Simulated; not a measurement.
Fl, 114 electrons, occupied as [Rn] 5f14 6d10 7s2 7p1.75 7d0.25 (fractional occupations, a model configuration). All-electron calculation, Dirac Kohn-Sham, LDA (Slater exchange, VWN5 correlation), spin-unpolarised, spherical densities, point nucleus; open shells are shared between the two j in proportion to 2j + 1. Program: a radial shooting solver on a logarithmic mesh with Libxc functionals.

Spin-orbit splittings of the eigenvalues, e(l+1/2) - e(l-1/2), with zeta = 2 splitting/(2l+1) and mean radii in bohr:

| shell | occ. | splitting (eV) | zeta (eV) | <r> j=l-1/2 | <r> j=l+1/2 |
|---|---|---|---|---|---|
| 2p | 6 | 12090 | 8062 | 0.02984 | 0.04371 |
| 3p | 6 | 2936 | 1958 | 0.09509 | 0.1198 |
| 3d | 10 | 485.3 | 194.1 | 0.1020 | 0.1086 |
| 4p | 6 | 841.8 | 561.2 | 0.2167 | 0.2618 |
| 4d | 10 | 131.8 | 52.73 | 0.2529 | 0.2645 |
| 4f | 14 | 39.02 | 11.15 | 0.2435 | 0.2490 |
| 5p | 6 | 245.2 | 163.5 | 0.4428 | 0.5305 |
| 5d | 10 | 33.88 | 13.55 | 0.5586 | 0.5841 |
| 5f | 14 | 7.375 | 2.107 | 0.6672 | 0.6831 |
| 6p | 6 | 53.33 | 35.55 | 0.9380 | 1.167 |
| 6d | 10 | 4.346 | 1.738 | 1.487 | 1.602 |
| 6f | 0 | 3.634e-07 | 1.038e-07 | 27.88 | 27.88 |
| 7p | 1.75 | 4.384 | 2.923 | 2.660 | 3.784 |
| 7d | 0.25 | 0.003561 | 0.001424 | 19.00 | 19.33 |

Timing: the run behind this took 0.42 s (wall time) on one thread (processor not recorded).
